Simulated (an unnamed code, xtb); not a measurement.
Relative energy of two isomers of CH9BGeSi

Structure I is `B[Si@@H](C)[GeH3]`, a singlet and structure II is `[BH2][Ge@@H]([CH3])[SiH3]`, a singlet. Both are isolated molecules in the gas phase, relaxed with B3LYP/def2-SVP; the shapes shown needn't be the lowest conformers.

I (Å):

```xyz
13

C     3.1173   -0.4630   -0.6926
B     0.8100   -0.1685    1.6697
Ge    0.0913   -2.2767   -0.9686
Si    1.2751   -0.2759   -0.2710
H     1.5159   -0.6668    2.5139
H    -0.2389    0.3074    2.0304
H     0.6772    0.8310   -1.0828
H     3.6709    0.4506   -0.4210
H     3.2654   -0.6406   -1.7694
H     3.5617   -1.3054   -0.1391
H     0.3637   -2.5431   -2.4682
H     0.5562   -3.5241   -0.1820
H    -1.4353   -2.1389   -0.7781
```

II (Å):

```xyz
13

C     2.0673   -1.2959   -1.9661
B    -0.8022   -0.5209   -0.2979
Ge    1.0047   -1.5032   -0.3043
Si    2.2788   -0.5845    1.5390
H    -1.6919   -0.8723    0.4367
H    -0.9753    0.4643   -0.9728
H     0.8559   -3.0156    0.0086
H     2.2152   -0.2292   -2.1921
H     1.5407   -1.7624   -2.8124
H     3.0516   -1.7755   -1.8607
H     2.5206    0.8763    1.3367
H     3.6040   -1.2701    1.6241
H     1.5643   -0.7671    2.8375
```

Which of the two would you expect CCSD(T)/def2-SVP + ΔMP2/def2-TZVPP electronic energies to favour?

Too close to call at this level: CCSD(T)/def2-SVP + ΔMP2/def2-TZVPP gives E(II) − E(I) = −0.009 eV.

How the difference moves with the method:

```
                             level        geometry  E(II) − E(I) (eV)  departure from the last row (eV)  job, with rough time for the two
                          GFN2-xTB        GFN2-xTB              −0.270                            −0.260                      optimisation
                         HF/STO-3G        GFN2-xTB              −0.034                            −0.025              single point, 0.78 s
                r2SCAN-D4/def2-SVP        GFN2-xTB              +0.040                            +0.049               single point, 4.6 s
                    B3LYP/def2-SVP  B3LYP/def2-SVP              +0.070                            +0.080                optimisation, 77 s
                       HF/def2-SVP  B3LYP/def2-SVP              +0.044                            +0.053           part of the CCSD(T) run
                      MP2/def2-SVP  B3LYP/def2-SVP              +0.041                            +0.050           part of the CCSD(T) run
                  CCSD(T)/def2-SVP  B3LYP/def2-SVP              +0.060                            +0.069                      single point
CCSD(T)/def2-SVP + ΔMP2/def2-TZVPP  B3LYP/def2-SVP              −0.009                                                  single point, 49 s
```

As drawn, II has 1 B–Ge, 1 C–Ge, 2 Si–H in place of 1 B–Si, 1 C–Si, 2 Ge–H.

The largest departure from CCSD(T)/def2-SVP + ΔMP2/def2-TZVPP is that of GFN2-xTB, 0.260 eV. The last row adds to CCSD(T) the change of the MP2 difference between the two basis sets, here −0.069 eV.

With thermal terms from frequencies at re-optimised GFN2-xTB minima (ideal gas, soft modes damped towards free rotors, one conformer each, 298.15 K, 1 atm): the zero-point term adds +0.012 eV; ΔH is +0.002 and ΔG +0.014 eV.

The correlated steps freeze 16 core orbitals; the filled d shell of Ge is correlated, in a basis made for valence electrons. Codes used: unnamed code, xtb 6.7.1; the last row on 2 threads of Intel(R) Xeon(R) Platinum 8259CL CPU @ 2.50GHz (Skylake/Cascade Lake) on a shared host.
